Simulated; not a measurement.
Calculated with an electronic-structure code (gas phase, PBE0-D4/def2-TZVP geometries, no zero-point term in ΔE). CCSD(T)/CBS is the MP2 limit (def2-TZVPP, def2-QZVPP) plus CCSD(T) − MP2 in def2-TZVPP, frozen cores. This one scheme is used for every species. Scalar relativity is left out up to krypton. Each species was taken in one conformer, which may not be the lowest.

Reaction (cleavage of the Zn–Al bond): `[F][Al]([F])[Zn][O][SiH3]` + CH₃OH → `C[O][Zn][O][SiH3]` + `[F][AlH][F]`

`[F][Al]([F])[Zn][O][SiH3]`:

Cartesian coordinates in Å:
```
F -0.063 3.570 2.532
Al 0.602 2.071 2.433
F 1.497 1.560 3.714
Zn 0.272 0.667 0.491
O 0.061 -0.320 -0.962
Si -0.464 -1.578 -1.835
H 0.163 -2.852 -1.379
H -1.943 -1.737 -1.724
H -0.124 -1.380 -3.271
```

CH₃OH:

```xyz
6

C    -0.175    0.305   -0.056
O     0.799   -0.548    0.499
H    -0.011    1.296    0.367
H    -1.196   -0.007    0.195
H    -0.090    0.383   -1.147
H     0.672   -1.429    0.142
```

`C[O][Zn][O][SiH3]`:

```xyz
11

C     0.187    2.609    1.219
O     1.007    1.472    1.167
Zn    0.731    0.048    0.172
O     0.643   -1.422   -0.783
Si   -0.373   -2.594   -1.261
H    -0.828    2.385    1.570
H     0.104    3.117    0.249
H     0.630    3.319    1.925
H     0.411   -3.736   -1.799
H    -1.296   -2.109   -2.327
H    -1.216   -3.088   -0.132
```

`[F][AlH][F]`:

Z-matrix (Å, degrees):
```
Al
F 1 1.639
F 1 1.639 2 118.0
H 1 1.559 2 121.0 3 180.0
```

```
                    species  HF/def2-QZVPP energy (Eh)
`[F][Al]([F])[Zn][O][SiH3]`                -2584.60093
                      CH₃OH                 -115.10098
        `C[O][Zn][O][SiH3]`                -2258.04201
              `[F][AlH][F]`                 -441.64890
```

Work out ΔE.

ΔE = (-2258.04201) + (-441.64890) − (-2584.60093) − (-115.10098) = 0.01100 Eh = +6.9 kcal/mol. CCSD(T)/CBS gives +7.7 kcal/mol.

Largest T1 diagnostic among the species: 0.016.

At CCSD(T), def2-SVP lies −1.9 kcal/mol from the extrapolated value and def2-TZVPP −0.6 kcal/mol. From r2SCAN to r2SCAN0 (25 % exact exchange), in def2-TZVPP and without D4, ΔE moves by +0.9 kcal/mol. Leaving LDA and LC-ωPBE aside and taking each functional with its dispersion term where it has one, the values, not all of them listed here, spread over 4.3 kcal/mol, from B97M-V to PBE0-D4. LDA lies −0.8 kcal/mol from PBE without D4.

Wall-clock times of runs on species here (4 to 11 atoms): CCSD(T)/def2-SVP single point (2 runs), 0.55 to 0.97 s each on 2 threads; LC-wPBE/def2-TZVPP single point (3 runs), 1.8 to 4.8 s each on 2 threads, plus one NVIDIA H100 GPU for 2 of the runs; PBE0-D4/def2-TZVP relaxation (4 runs), 6 to 28 s each on 2 threads, plus one NVIDIA H100 GPU for 2 of the runs; CCSD(T)/def2-QZVPP single point (2 runs), 11 to 87 s each on 2 threads, plus one NVIDIA H100 GPU for one of the runs. The processor was AMD EPYC 7R13 (where recorded). Some hosts and some GPUs were shared with other jobs. The program was a development build.
